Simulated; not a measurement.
All-electron atom: Cm+ in [Rn] 5f7 7s2 (the NIST ground configuration).

All-electron calculation, scalar-relativistic Kohn-Sham, Slater X-alpha with alpha = 0.83, spin-unpolarised, spherical densities, finite nucleus; Fermi nuclear charge, rms radius 5.8153 fm. Program: a radial shooting solver on a logarithmic mesh with Libxc functionals.

Energy parts (eV):
total: -851539.84
kinetic: 1018835.29
electron-nucleus: -2168570.93
Hartree: 314659.93
exchange: -16464.12

Orbitals (lengths in bohr, moments of r in powers of bohr; <r^-3> diverges for s and p1/2):
orbital  occ.  eigenvalue (eV)  <r^-3>       <r^4>   <1/r>
1s          2        -128892.3       -   1.555e-07   132.6
2s          2        -24556.16       -  0.00002079   31.32
2p          6        -20116.67   57260  0.00001973   25.55
3s          2        -6307.210       -   0.0007298   11.51
3p          6        -5085.781   14150   0.0008972   9.899
3d         10        -4091.338    1512   0.0006952   9.139
4s          2        -1661.154       -     0.01437   5.044
4p          6        -1261.867    3818     0.02031   4.391
4d         10        -883.0446   375.5     0.02506   3.968
4f         14        -490.0962   85.82     0.02663   3.633
5s          2        -386.9770       -      0.2425   2.316
5p          6        -260.0580   957.4      0.4029   1.987
5d         10        -132.6915   78.33      0.7870   1.664
5f          7         -16.8565   9.080       6.036   1.124
6s          2         -65.7641       -       5.616  0.9949
6p          6         -35.1253   155.5       14.02  0.7842
7s          2         -10.8572       -       242.0  0.3697

The highest occupied level is 7s at -10.857 eV. The electron density at the nucleus is 9.635e+06 e/bohr^3 (large components only). The density falls to 0.001 e/bohr^3 at r = 4.74 bohr.

Run time: the run behind this needed 0.16 s (wall time) on one thread (processor not recorded).
